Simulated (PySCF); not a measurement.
C4H6NO, charge -1, singlet, at a GFN2-xTB geometry (a state made from the parent by changing its charge) (in this run its highest filled SCF level lies above zero, so its values depend strongly on the basis, on diffuse functions most of all); DF-BHANDHLYP/STO-3G run with PySCF.

The PySCF input:
```python
from pyscf import gto, scf, dft

mol = gto.M(
    atom='''
O     1.94574608   -0.64293243   -0.49752136
C     0.76467374   -0.34890685   -0.25449092
C     0.39748364    1.11126077    0.23529176
C    -1.03841632    0.95237089    0.69813773
C    -1.47494887   -0.36740426    0.00178293
N    -0.29452621   -1.09766790   -0.35253016
H     0.48509318    1.79318743   -0.61631695
H     1.08203820    1.44488564    1.01748495
H    -1.08243356    0.82731291    1.78409789
H    -1.68815374    1.78924854    0.42315690
H    -2.07245548   -0.13772769   -0.90271006
H    -2.12112673   -0.97369554    0.65784046
''',
    basis='sto-3g',
    charge=-1,
    verbose=4,
)

mf = dft.RKS(mol)
mf.xc = 'bhandhlyp'
mf = mf.density_fit(auxbasis='def2-universal-jkfit')
mf.kernel()
```

What does PySCF print? Leave out banner, timings and long lists.


```
PySCF version 2.14.0

[INPUT] verbose = 4
[INPUT] num. atoms = 12
[INPUT] num. electrons = 46
[INPUT] charge = -1
[INPUT] spin (= nelec alpha-beta = 2S) = 0
[INPUT] symmetry False subgroup None
[INPUT] Mole.unit = angstrom
[INPUT] Symbol           X                Y                Z      unit          X                Y                Z       unit  Magmom
[INPUT]  1 O      1.945746080000  -0.642932430000  -0.497521360000 AA    3.676927199146  -1.214966209301  -0.940179111521 Bohr   0.0
[INPUT]  2 C      0.764673740000  -0.348906850000  -0.254490920000 AA    1.445023943247  -0.659338389485  -0.480918139989 Bohr   0.0
[INPUT]  3 C      0.397483640000   1.111260770000   0.235291760000 AA    0.751135218595   2.099978508273   0.444636985767 Bohr   0.0
[INPUT]  4 C     -1.038416320000   0.952370890000   0.698137730000 AA   -1.962322448079   1.799720151108   1.319289106926 Bohr   0.0
[INPUT]  5 C     -1.474948870000  -0.367404260000   0.001782930000 AA   -2.787249412037  -0.694293428398   0.003369249399 Bohr   0.0
[INPUT]  6 N     -0.294526210000  -1.097667900000  -0.352530160000 AA   -0.556573873406  -2.074291706726  -0.666185453049 Bohr   0.0
[INPUT]  7 H      0.485093180000   1.793187430000  -0.616316950000 AA    0.916693255094   3.388633132713  -1.164670241427 Bohr   0.0
[INPUT]  8 H      1.082038200000   1.444885640000   1.017484950000 AA    2.044755854317   2.730438140917   1.922767891367 Bohr   0.0
[INPUT]  9 H     -1.082433560000   0.827312910000   1.784097890000 AA   -2.045502976438   1.563394819217   3.371456391514 Bohr   0.0
[INPUT] 10 H     -1.688153740000   1.789248540000   0.423156900000 AA   -3.190148224760   3.381189709378   0.799650648720 Bohr   0.0
[INPUT] 11 H     -2.072455480000  -0.137727690000  -0.902710060000 AA   -3.916373262554  -0.260267613869  -1.705874783290 Bohr   0.0
[INPUT] 12 H     -2.121126730000  -0.973695540000   0.657840460000 AA   -4.008348595194  -1.840017899310   1.243138303058 Bohr   0.0

nuclear repulsion = 228.812022377888
number of shells = 24
number of NR pGTOs = 108
number of NR cGTOs = 36
basis = sto-3g
ecp = {}

******** <class 'pyscf.df.df_jk.DFRKS'> ********
method = DFRKS
initial guess = minao
damping factor = 0
level_shift factor = 0
DIIS = <class 'pyscf.scf.diis.CDIIS'>
diis_start_cycle = 1
diis_space = 8
diis_damp = 0
SCF conv_tol = 1e-09
SCF conv_tol_grad = None
SCF max_cycles = 50
direct_scf = False
XC library pyscf.dft.libxc version 7.1.2
    S. Lehtola, C. Steigemann, M. J. T. Oliveira, and M. A. L. Marques,  SoftwareX 7, 1–5 (2018)
XC functionals = bhandhlyp
    A. D. Becke,  J. Chem. Phys. 98, 1372 (1993)
    Defined through Gaussian implementation.
radial grids:
    Treutler-Ahlrichs [JCP 102, 346 (1995); DOI:10.1063/1.469408] (M4) radial grids

becke partition: Becke, JCP 88, 2547 (1988); DOI:10.1063/1.454033
pruning grids: <function nwchem_prune>
grids dens level: 3
symmetrized grids: False
atomic radii adjust function: <function treutler_atomic_radii_adjust>
small_rho_cutoff = 0
Set gradient conv threshold to 3.16228e-05
Initial guess from minao.
tot grids = 143304
******** <class 'pyscf.df.df.DF'> ********
auxbasis = def2-universal-jkfit
init E= -283.281901611774
  HOMO = -0.244747801779643  LUMO = 0.082958189640863  gap/eV = 8.91733
cycle= 1 E= -281.895074824523  delta_E= 1.39  |g|= 0.692  |ddm|= 4.65
  HOMO = 0.286496536585424  LUMO = 0.564764656663494  gap/eV = 7.57206
cycle= 2 E= -281.887885488921  delta_E= 0.00719  |g|= 0.834  |ddm|= 1.98
  HOMO = 0.172931576347895  LUMO = 0.536794975328893  gap/eV = 9.90123
cycle= 3 E= -282.064645249206  delta_E= -0.177  |g|= 0.159  |ddm|= 1.11
  HOMO = 0.14314221148204  LUMO = 0.521584478584158  gap/eV = 10.29794
cycle= 4 E= -282.071759167156  delta_E= -0.00711  |g|= 0.0589  |ddm|= 0.302
  HOMO = 0.1362133418913  LUMO = 0.513274233757446  gap/eV = 10.26035
cycle= 5 E= -282.072900213532  delta_E= -0.00114  |g|= 0.00688  |ddm|= 0.0911
  HOMO = 0.13715765887714  LUMO = 0.514974306605703  gap/eV = 10.28091
cycle= 6 E= -282.072919583582  delta_E= -1.94e-05  |g|= 0.00171  |ddm|= 0.0148
  HOMO = 0.137756018084107  LUMO = 0.515454625778117  gap/eV = 10.27770
cycle= 7 E= -282.072920776764  delta_E= -1.19e-06  |g|= 0.000335  |ddm|= 0.00297
  HOMO = 0.137755416632384  LUMO = 0.515360705574368  gap/eV = 10.27516
cycle= 8 E= -282.072920850263  delta_E= -7.35e-08  |g|= 0.000121  |ddm|= 0.00108
  HOMO = 0.137749164989905  LUMO = 0.51536265642679  gap/eV = 10.27539
cycle= 9 E= -282.072920854667  delta_E= -4.4e-09  |g|= 3.04e-05  |ddm|= 0.000174
  HOMO = 0.137747919963376  LUMO = 0.515363432303708  gap/eV = 10.27544
cycle= 10 E= -282.072920854959  delta_E= -2.92e-10  |g|= 7.68e-06  |ddm|= 4.77e-05
  HOMO = 0.137747309841598  LUMO = 0.515362500971294  gap/eV = 10.27543
Extra cycle  E= -282.072920854965  delta_E= -6.71e-12  |g|= 6.31e-06  |ddm|= 1.93e-05
converged SCF energy = -282.072920854965
```
